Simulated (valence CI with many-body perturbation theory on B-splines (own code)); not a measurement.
Rn LIV: magnetic and hyperfine properties of the levels

Calculated by valence CI with perturbative core correlation (CI+MBPT): five valence electrons over a frozen Dirac-Fock core [Ar] 3d10, a basis of 11 s, 11 p, 10 d, 8 f, 5 g, 2 h functions for each j, with the one-electron correlation potential Σ1 (screened to all orders), the two-electron term Σ2, the three-electron term Σ3, Breit, model QED; selected single and double excitations, second order for the rest, scaled by the run's own slope (own B-spline code, finite nucleus).

The last digits are not significant, and no measured levels were compared; by estimate large intervals hold to a few tenths of a per cent, small ones and those within an open d or f shell to about a per cent. Among the levels kept, up to 2100 cm⁻¹ of a level comes from second order outside the variational space, and about a tenth of that is noise between levels of different J, which matters for small intervals.

A/g_I is the dipole constant over the nuclear g factor μ/I (μ in nuclear magnetons, uniformly magnetised nucleus), B/Q the quadrupole constant per barn. Both hold the static response of the core; the bare values leave it out. Large factors of s and p1/2 electrons are usually good to 5 to 10 %; those of open d and f shells near neutrality can be off by tens of per cent, and small factors of p3/2, d and f electrons come from cancelling terms and can be off by a factor of two or in sign, in half-filled shells by more. B is blank for J = 1/2, where it vanishes, and for nearly pure S terms. Energies count from the lowest level.

Levels are named by their leading jj configuration (3d3/2^4 stands for four electrons in 3d with j = 3/2), which in mixed levels can hold well under half, so a name can repeat and another be missing. Letters in brackets count levels of one name in rising energy.

| Level | E (eV) | g | A/g_I (MHz) | A/g_I bare | B/Q (MHz/b) | B/Q bare |
| --- | --- | --- | --- | --- | --- | --- |
| (4s^2 4p1/2^2 4p3/2) J=3/2 | 0.00 | 1.345 | 103000 | 99500 | 211000 | 206000 |
| (4s^2 4p1/2^2 4d3/2) J=3/2 | 197.64 | 0.784 | 52800 | 53100 | 36900 | 36600 |
| (4s^2 4p1/2 4p3/2^2) J=3/2 | 206.50 | 1.459 | -113000 | -111000 | 15600 | 15200 |
| (4s^2 4p1/2 4p3/2^2) J=5/2 | 213.18 | 1.193 | 324000 | 315000 | -368 | -335 |
| (4s^2 4p1/2 4p3/2^2) J=1/2 | 221.75 | 0.655 | 1200000 | 1170000 |  |  |
| (4s^2 4p1/2^2 4d5/2) J=5/2 | 251.01 | 1.202 | 27000 | 27300 | 26800 | 26700 |
| (4s 4p1/2^2 4p3/2^2) J=5/2 | 337.67 | 1.466 | 761000 | 739000 | 45500 | 44300 |
| (4s 4p1/2^2 4p3/2^2) J=1/2 | 356.45 | 2.058 | 3360000 | 3270000 |  |  |
| (4s 4p1/2^2 4p3/2^2) J=3/2 | 358.43 | 1.176 | -530000 | -515000 | -31500 | -30700 |
| (4s^2 4p1/2 4p3/2 4d3/2) J=5/2 [a] | 402.92 | 0.960 | 243000 | 236000 | -23700 | -22700 |
| (4s^2 4p1/2 4p3/2 4d3/2) J=3/2 [a] | 403.83 | 0.901 | 223000 | 218000 | -129000 | -126000 |
| (4s^2 4p1/2 4p3/2 4d3/2) J=1/2 [a] | 403.94 | 0.191 | 497000 | 487000 |  |  |
| (4s^2 4p1/2 4p3/2 4d3/2) J=7/2 | 409.85 | 1.027 | 238000 | 232000 | 234000 | 228000 |
| (4s^2 4p1/2 4p3/2 4d3/2) J=5/2 [b] | 428.10 | 1.166 | -9290 | -8760 | 220000 | 214000 |
| (4s^2 4p3/2^3) J=3/2 | 429.47 | 1.311 | 107000 | 103000 | -227000 | -221000 |
| (4s^2 4p1/2 4p3/2 4d3/2) J=3/2 [b] | 430.37 | 1.195 | 38100 | 36900 | 18200 | 17400 |
| (4s^2 4p1/2 4p3/2 4d3/2) J=1/2 [b] | 431.49 | 1.700 | 518000 | 501000 |  |  |
| (4s^2 4p1/2 4p3/2 4d5/2) J=7/2 [a] | 447.54 | 1.308 | -74800 | -72500 | 235000 | 229000 |
| (4s^2 4p1/2 4p3/2 4d5/2) J=9/2 | 455.16 | 1.186 | 179000 | 174000 | 234000 | 228000 |
| (4s^2 4p1/2 4p3/2 4d5/2) J=3/2 [a] | 455.20 | 1.351 | -183000 | -177000 | -84800 | -82400 |
| (4s^2 4p1/2 4p3/2 4d5/2) J=5/2 [a] | 457.75 | 1.123 | 256000 | 250000 | -158000 | -153000 |
| (4s^2 4p1/2^2 4f5/2) J=5/2 | 469.08 | 0.847 | 2200 | 3460 | 3400 | 2340 |
| (4s^2 4p1/2 4p3/2 4d5/2) J=5/2 [b] | 471.15 | 1.276 | -85300 | -82600 | 13200 | 13200 |
| (4s^2 4p1/2 4p3/2 4d5/2) J=7/2 [b] | 472.20 | 1.127 | 209000 | 204000 | -2910 | -2370 |
| (4s^2 4p1/2 4p3/2 4d5/2) J=3/2 [b] | 475.41 | 0.933 | 363000 | 354000 | 23800 | 23300 |
| (4s^2 4p1/2 4p3/2 4d5/2) J=1/2 | 477.27 | 1.214 | -403000 | -389000 |  |  |
| (4s^2 4p1/2^2 4f7/2) J=7/2 | 485.03 | 1.140 | 13000 | 13700 | -2490 | -4020 |
| (4s 4p1/2^2 4p3/2 4d3/2) J=5/2 [a] | 532.10 | 1.263 | 581000 | 565000 | 64900 | 63100 |
| (4s 4p1/2^2 4p3/2 4d3/2) J=3/2 [a] | 532.91 | 1.281 | 344000 | 335000 | -1250 | -1590 |
| (4s 4p1/2^2 4p3/2 4d3/2) J=1/2 [a] | 533.18 | 2.385 | 1850000 | 1800000 |  |  |
| (4s 4p1/2^2 4p3/2 4d3/2) J=7/2 | 538.74 | 1.255 | 549000 | 534000 | 219000 | 213000 |
| (4s 4p1/2^2 4p3/2 4d3/2) J=3/2 [b] | 549.80 | 1.001 | 236000 | 230000 | -118000 | -115000 |
| (4s 4p1/2 4p3/2^3) J=3/2 [a] | 551.03 | 1.544 | 639000 | 621000 | -186000 | -181000 |
| (4s 4p1/2^2 4p3/2 4d3/2) J=1/2 [b] | 558.03 | 0.546 | 524000 | 511000 |  |  |
| (4s 4p1/2^2 4p3/2 4d3/2) J=5/2 [b] | 558.30 | 0.919 | -220000 | -213000 | 147000 | 143000 |
| (4s 4p1/2 4p3/2^3) J=5/2 | 561.71 | 1.303 | 964000 | 936000 | -254000 | -247000 |
| (4s 4p1/2 4p3/2^3) J=1/2 | 574.88 | 1.360 | -1260000 | -1230000 |  |  |
| (4s 4p1/2^2 4p3/2 4d5/2) J=9/2 | 575.57 | 1.348 | 432000 | 421000 | 235000 | 229000 |
| (4s 4p1/2 4p3/2^3) J=3/2 [b] | 576.20 | 1.083 | 168000 | 163000 | -36200 | -35200 |
| (4s 4p1/2^2 4p3/2 4d5/2) J=5/2 [a] | 587.05 | 1.379 | 670000 | 652000 | -121000 | -117000 |

Time and hardware: the run behind this took 7.1 min of wall time on one thread of Intel Xeon Platinum 8259CL (Skylake/Cascade Lake). The host was shared, so the time is rough.
